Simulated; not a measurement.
Kinetic energies: the exact non-interacting value of the Kohn-Sham orbitals and orbital-free approximations, in hartree. Species: Rn3+ [Hg] 6p3; Sn3+ [Kr] 4d10 5s1. All-electron calculation, non-relativistic Kohn-Sham, exchange-only LDA, spin-polarised, spherical densities, point nucleus. Program: a radial shooting solver on a logarithmic mesh with Libxc functionals. Every spin shell is full or empty, so the densities are truly spherical. Functionals are evaluated on that one density, not self-consistently.

\begin{tabular}{lrr}
functional & Rn3+ & Sn3+ \\ \hline
exact & 21850.3 & 6013.43 \\
Thomas-Fermi & 20868 & 5695.2 \\
von Weizsacker & 7545.5 & 2497.9 \\
TF + vW & 28413 & 8193.1 \\
revAPBEK & 21891 & 6031.4 \\
Perdew 92 & 21708 & 5973.2 \\
Pearson & 21674 & 5958.1 \\
LKT & 25234 & 7166.7 \\
PG1 & 24486 & 6919.5 \\
DePristo-Kress & 21809 & 6007.7 \\
Ernzerhof & 21750 & 5989.5 \\
\end{tabular}

Run times: of two timed runs behind this, the shorter took 0.22 s of wall time and the longer 0.32 s, on one thread (processor not recorded).
